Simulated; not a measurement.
A set of 12 reactions (group exchange), with CCSD(T)/CBS values in kJ/mol:

```json
{"reaction": "`NC(F)[TeH]` + `F[SiH3]` → `NC([TeH])[SiH2]F` + H–F", "ΔE": "-85.9"}
{"reaction": "`[F][GeH2][AlH2]` + `S[SiH]1C[SiH2]1` → `[AlH2][C@H]1[SiH2][Si@@H]1S` + `[F][GeH3]`", "ΔE": "-25.3"}
{"reaction": "`[CH3][Sn][OH]` + `CC/C=C(\\F)Cl` → `[CH3][Sn][Cl]` + `CC/C=C(/O)F`", "ΔE": "-82.0"}
{"reaction": "`C[SiH2]C1C=N1` + `[SiH3]/C=C\\S` → `C[SiH2]/C=C/[SiH3]` + `SC1C=N1`", "ΔE": "-4.0"}
{"reaction": "`[CH3][Al]([Cl])[Cl]` + `C[SiH2]C(=N)N` → `C[SiH2][Al]([CH3])[Cl]` + `N=C(N)Cl`", "ΔE": "193.0"}
{"reaction": "`CCCCCCCCCCO` + `CCC#CCC` → `CCC#CCCCCC` + `CCCCCCCO`", "ΔE": "-4.8"}
{"reaction": "`[OH][AlH][NH][SiH3]` + `C=CC[TeH]` → `[SiH3][NH][AlH][TeH]` + `C=CCO`", "ΔE": "72.6"}
{"reaction": "`CC[O][AlH][I]` + `CF` → `F[CH2][AlH][I]` + `CCO`", "ΔE": "169.2"}
{"reaction": "`CO[SiH2]S` + `CF` → `FC[SiH2]S` + CH₃OH", "ΔE": "113.7"}
{"reaction": "`Cl[SiH2]Cl` + `FCSS` → `SS[SiH2]Cl` + `FCCl`", "ΔE": "61.9"}
{"reaction": "`CN([SiH3])[AsH2]` + `BF` → `FB[AsH2]` + `CN[SiH3]`", "ΔE": "-43.7"}
{"reaction": "`CN(C)CO` + `BBCl` → `OCBBCl` + `CNC`", "ΔE": "-22.8"}
```

Isolated molecules relaxed with PBE0-D4/def2-TZVP; ΔE leaves out vibrations. CBS: MP2 limit from def2 TZ/QZ plus the TZ coupled-cluster correction, frozen cores. This one scheme is used for every species. Double bonds are as drawn, so ΔE can hold a change between cis and trans. Functionals use def2-TZVPP. B3LYP here is the variant with VWN-RPA as its local correlation; programs differ in this. Elements past krypton have def2 core potentials. For As, Ge, I, Sn, Te outer-core shells are correlated without core-valence functions, which leaves a few kJ/mol of doubt a bond. Scalar relativity is left out up to krypton. One conformer a species, not always the lowest. Close contacts that the SMILES don't draw, and that count in the energies: B···O 1.69 Å in `OCBBCl`.

Question: Give the mean, mean absolute and largest difference (level minus CCSD(T)/CBS, kJ/mol) for: PBE-D4, r2SCAN-D4, PBE0-D4, B3LYP-D4, ωB97X-V, ωB97M-V, B2PLYP, PBE0, B3LYP, HF/def2-TZVPP, MP2/def2-TZVPP, CCSD/def2-TZVPP, CCSD(T)/def2-TZVPP, HF/def2-QZVPP. (An estimate is asked.)

Answer: The calculation gave: 
```
             level  mean  mean absolute  largest
            PBE-D4  -5.9           10.5    -31.0
         r2SCAN-D4  -1.5            5.7     14.7
           PBE0-D4  -5.5            8.4    -20.3
          B3LYP-D4   1.4            4.2     16.4
           ωB97X-V   0.1            5.2     23.8
           ωB97M-V  -0.3            3.6     15.7
            B2PLYP   1.9            3.9     18.7
              PBE0  -5.8           10.5    -21.6
             B3LYP   0.9            7.4     30.8
     HF/def2-TZVPP   5.0           16.9     44.3
    MP2/def2-TZVPP   1.5            4.9    -10.5
   CCSD/def2-TZVPP   1.2            3.1     12.0
CCSD(T)/def2-TZVPP   0.5            1.8      7.3
     HF/def2-QZVPP   5.7           17.1     44.4
```

The largest T1 diagnostic in the set is 0.016, for `[CH3][Sn][OH]` (customary mark 0.02).

CCSD(T)/CBS is a level of theory with its own doubt, and the functionals carry their triple-zeta basis error, so these figures describe this set and don't rank the functionals.

Wall times of runs on species here (2 to 33 atoms): PBE-D4/def2-TZVPP single point (47 runs), 0.2 to 12 s each on 2 to 10 threads, plus one NVIDIA H100 GPU for 4 of the runs; r2SCAN-D4/def2-TZVPP single point (47 runs), 0.5 to 12 s each on 2 to 10 threads, plus one NVIDIA H100 GPU for 4 of the runs; wB97X-V/def2-TZVPP single point (47 runs), 0.4 to 16 s each on 2 to 10 threads, plus one NVIDIA H100 GPU for 4 of the runs; CCSD(T)/def2-QZVPP single point (8 runs), 0.75 to 87 s each on 2 to 4 threads, plus one NVIDIA H100 GPU for 2 of the runs; PBE0-D4/def2-TZVP relaxation (46 runs), 0.76 to 98 s each on 2 to 10 threads, plus one NVIDIA H100 GPU for 6 of the runs; PBE0-D4/def2-TZVP vibrational analysis (34 runs), 1.2 s to 3.6 min each on 2 to 4 threads, plus one NVIDIA H100 GPU for 2 of the runs. They ran on various AMD EPYC, Arm Neoverse and Intel Xeon processors (where recorded). Some hosts and some GPUs were shared, and the program was a development build.
